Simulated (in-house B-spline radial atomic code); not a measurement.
## Ionising the hassium ion Hs³⁸⁺ with different functionals

Computed with an all-electron radial atomic-structure program (B-spline basis): scalar-relativistic (spin-free X2C) Hamiltonian, Fermi nucleus of rms radius 5.96664 fm, spin-polarised at highest spin, spherical fractional occupations for the functionals. The ionisation energy is the difference of two self-consistent energies, [Xe] 4f14 5d2 → [Xe] 4f14 5d1, without Breit or QED terms; ε is the level of the shell that loses the electron (its least bound occupied spin orbital). There is no spin-orbit coupling in this Hamiltonian.

Hybrids are left out here: with spherical fractional occupations of an open shell their exact exchange keeps a self-interaction that integer-occupation calculations don't have.

| method | rung | ΔSCF (eV) | -ε(5d) (eV) |
| --- | --- | --- | --- |
| BLYP | GGA | 1321.49 | 1301.10 |
| RPBE | GGA | 1321.56 | 1301.26 |
| PBEsol | GGA | 1321.68 | 1301.33 |
| SCAN | meta-GGA | 1321.64 | 1301.61 |

(1) Among the functionals, which spreads more, the ΔSCF values or the orbital energies?

(2) How do they compare with the NIST value?

Results:

(1) The orbital energies: ΔSCF values span about 0.20 eV and the orbital energies 0.51 eV.

(2) NIST lists 1338 eV ± 4 (tabulated theory, ground level to ground level). Errors run from -16.51 to -16.32 eV. The correlated functionals all miss on the same side by more than they spread, so the cause is common to them (spin-orbit coupling, Breit-QED terms, multiplet and fine-structure energies, or a listed next ion that isn't the cheapest removal here) and closeness doesn't rank the functionals.

Time and hardware: 4 timed runs behind this took 0.26 to 0.39 s of wall time each, on one thread (processor not recorded).
